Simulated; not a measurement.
Reactions of `SB[CH2][GaH2]`.

Gas-phase electronic energies from the program, PBE0-D4/def2-TZVP geometries. CCSD(T)/CBS is the MP2 limit (def2-TZVPP, def2-QZVPP) plus CCSD(T) − MP2 in def2-TZVPP, frozen cores. This one scheme is used for every species. Functionals use def2-TZVPP. For Ga, Ge outer-core shells are correlated without core-valence functions, which leaves a few kJ/mol of doubt a bond. Scalar relativity is left out up to krypton. One conformer a species, not always the lowest. Close contacts that the SMILES don't draw, and that count in the energies: Ga···S 2.64 Å in `SB[CH2][GaH2]`; Ga···F 2.23 Å in `FC(F)[O][GaH2]`.

| reaction | CCSD(T)/CBS(def2) (kJ/mol) |
| --- | --- |
| `SB[CH2][GaH2]` + H₂O → `O[CH2][GaH2]` + `BS` | 163 |
| `SB[CH2][GaH2]` + silanol → `O[SiH2]CBS` + `[GaH3]` | 13 |
| `SB[CH2][GaH2]` + `COC=N` → `CO/C=[N]/[GaH2]` + `CBS` | -15 |
| `SB[CH2][GaH2]` + `O[SiH]([SiH3])[GeH3]` → `[SiH3]B[CH2][GaH2]` + `O[SiH](S)[GeH3]` | ? |
| `SB[CH2][GaH2]` + CH₃OH → `COBS` + `[CH3][GaH2]` | -86 |
| `SB[CH2][GaH2]` + `OC(F)F` → `FC(F)[O][GaH2]` + `CBS` | ? |
| `SB[CH2][GaH2]` + H₂S → `SBS` + `[CH3][GaH2]` | -35 |

Task: Fill in the missing values. (Best estimate.)

Result: the program gave: `SB[CH2][GaH2]` + `O[SiH]([SiH3])[GeH3]` → `[SiH3]B[CH2][GaH2]` + `O[SiH](S)[GeH3]`: +42.3 kJ/mol; `SB[CH2][GaH2]` + `OC(F)F` → `FC(F)[O][GaH2]` + `CBS`: -51.8 kJ/mol.

Largest T1 diagnostic: 0.015, for `CO/C=[N]/[GaH2]`.

Wall-clock times of runs on species here (3 to 12 atoms): PBE0-D4/def2-TZVPP single point (20 runs), 0.2 to 4.4 s each; PBE0-D4/def2-TZVP vibrational analysis (17 runs), 0.8 s to 2.4 min each. They ran on 2 to 4 threads of various AMD EPYC, Arm Neoverse and Intel Xeon processors (where recorded). Some hosts were shared with other jobs. The program was a development build.
